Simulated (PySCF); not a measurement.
Ranking problems on computed properties.

Species are written as SMILES; each is one conformer at its optimised geometry, gas phase, non-relativistic unless stated. Electronic properties by PySCF.

Dipoles, sizes and rotational constants follow the conformer. The torsions of the flexible species, by atom-mapped SMILES:
- `[N:1]#[C:2][CH2:3][C@H:4]1[CH:5]=[CH:6][C:7]1=[O:8]`: C2–C3–C4–C5 74°
- `[CH3:1][S:2][SiH2:3][SiH2:4][CH2:5][F:6]`: C1–S2–Si3–Si4 -178°, S2–Si3–Si4–C5 -167°, Si3–Si4–C5–F6 -44°
- `[CH3:1][Si@@H:2]([CH2:3][F:4])[S:5][SiH3:6]`: C1–Si2–C3–F4 -172°, C1–Si2–S5–Si6 -166°
- `[O:1]=[CH:2][c:3]1[cH:4][cH:5][n:6][cH:7][cH:8]1`: O1–C2–C3–C4 180°
- `[CH3:1][C@H:2]([Cl:3])[CH2:4][OH:5]`: C1–C2–C4–O5 -177°, H–O5–C4–C2 -55°
- `[CH3:1][SiH2:2][C@H:3]([F:4])[SiH2:5][SH:6]`: C1–Si2–C3–F4 -171°, Si2–C3–Si5–S6 -70°, H–S6–Si5–C3 -49°
- `[CH3:1][Si@@H:2]([F:3])[S:4][CH2:5][SiH3:6]`: C1–Si2–S4–C5 -153°, Si2–S4–C5–Si6 -81°
- `[CH3:1][S:2][C:3]([F:4])([SiH3:5])[SiH3:6]`: C1–S2–C3–F4 -62°

Problem. Rank by smallest rotational constant, lowest first (GFN2-xTB).
A. `O=Cc1ccncc1`
B. `C1[C@@H](C(=O)C=1)CC#N`
C. `C[C@H](Cl)CO`
D. `C[Si@@H](CF)S[SiH3]`
E. `CS[SiH2][SiH2]CF`
F. `[SiH3][C@@H]1C[PH2+]1`
G. `C[SiH2][C@H](F)[SiH2]S`

Solution. E (0.647 GHz), G (0.843 GHz), D (0.903 GHz), B (1.081 GHz), A (1.230 GHz), C (2.095 GHz), F (2.213 GHz).

Problem. Give the two extremes of that set in cm⁻¹.

Solution. `CS[SiH2][SiH2]CF`: 0.0216 cm⁻¹; `[SiH3][C@@H]1C[PH2+]1`: 0.0738 cm⁻¹.

Problem. Rank by HOMO–LUMO gap, highest first (wB97X-D/def2-SVPD at GFN2-xTB geometries).
A. `[SiH3][C@@H]1C[PH2+]1`
B. `C[Si@@H](CF)S[SiH3]`
C. `C[C@H](Cl)CO`
D. `C[Si@@H](F)SC[SiH3]`
E. `N#CC[C@H]1C=CC1=O`
F. `CSC(F)([SiH3])[SiH3]`
G. `c1cc(C=O)ccn1`

Solution. C (12.22 eV), A (11.57 eV), B (10.62 eV), F (10.28 eV), D (10.11 eV), E (9.49 eV), G (8.94 eV).

Problem. Give the two extremes of that set in kcal/mol.

Solution. `O=Cc1ccncc1`: 206 kcal/mol; `C[C@H](Cl)CO`: 282 kcal/mol.

Problem. Rank by electronic spatial extent ⟨r²⟩ about the centre of nuclear charge, lowest first (wB97X-D/def2-SVPD at GFN2-xTB geometries).
A. `O=Cc1ccncc1`
B. `S([Si@H](CF)C)[SiH3]`
C. `C[Si@@H](F)SC[SiH3]`
D. `[C@@H]1(CC#N)C(=O)C=C1`
E. `C[C@H](Cl)CO`

Solution. E (592 bohr²), A (902 bohr²), D (1012 bohr²), B (1298 bohr²), C (1395 bohr²).

Problem. Give the two extremes of that set in Å².

Solution. `C[C@H](Cl)CO`: 166 Å²; `C[Si@@H](F)SC[SiH3]`: 391 Å².

Problem. Rank by HOMO energy, highest first (wB97X-D/def2-SVPD at GFN2-xTB geometries).
A. `C[Si@@H](F)SC[SiH3]`
B. `[SiH3][C@@H]1C[PH2+]1`
C. `C[SiH2][C@H](F)[SiH2]S`
D. `FC[Si@@H](S[SiH3])C`
E. `CSC(F)([SiH3])[SiH3]`
F. `C[C@H](Cl)CO`
G. `N#CC[C@H]1C=CC1=O`

Solution. E (-8.58 eV), A (-8.70 eV), D (-8.99 eV), C (-9.31 eV), G (-9.78 eV), F (-10.08 eV), B (-15.64 eV).

Problem. By how much do the two ends of that ranking differ?

Solution. By 7.06 eV, between `CSC(F)([SiH3])[SiH3]` and `[SiH3][C@@H]1C[PH2+]1`.

Problem. Rank by dipole moment, lowest first (wB97X-D/def2-SVPD at GFN2-xTB geometries).
A. `C[C@H](Cl)CO`
B. `CS[SiH2][SiH2]CF`
C. `S(C[SiH3])[Si@@H](C)F`
D. `C[Si@@H](CF)S[SiH3]`
E. `N#CC[C@H]1C=CC1=O`
F. `CSC(F)([SiH3])[SiH3]`

Solution. C (0.56 D), B (0.83 D), F (1.37 D), D (1.73 D), A (2.03 D), E (2.45 D).

Problem. By how much do the two ends of that ranking differ?

Solution. By 1.89 D, between `N#CC[C@H]1C=CC1=O` and `C[Si@@H](F)SC[SiH3]`.

Problem. Rank by lowest triplet excitation (Tamm–Dancoff), highest first (TDA wB97X-D/def2-SVPD at GFN2-xTB geometries).
A. `[SiH3]C(SC)([SiH3])F`
B. `O=CC1=CC=NC=C1`
C. `[SiH3][C@@H]1C[PH2+]1`
D. `N#CC[C@H]1C=CC1=O`
E. `C[Si@@H](F)SC[SiH3]`
F. `C[C@H](Cl)CO`

Solution. F (6.84 eV), C (5.77 eV), A (5.19 eV), E (4.98 eV), D (3.57 eV), B (3.25 eV).

Problem. By how much do the two ends of that ranking differ?

Solution. By 3.59 eV, between `C[C@H](Cl)CO` and `O=Cc1ccncc1`.

Timing: 9 timed runs behind this (TDDFT wB97X-D/def2-SVPD; inputs of 12 to 15 atoms) needed 20 to 85 s of wall time each (median 60 s), on one thread of Arm Neoverse N1 or Arm Neoverse V1 (where recorded). Some hosts were shared with other jobs.
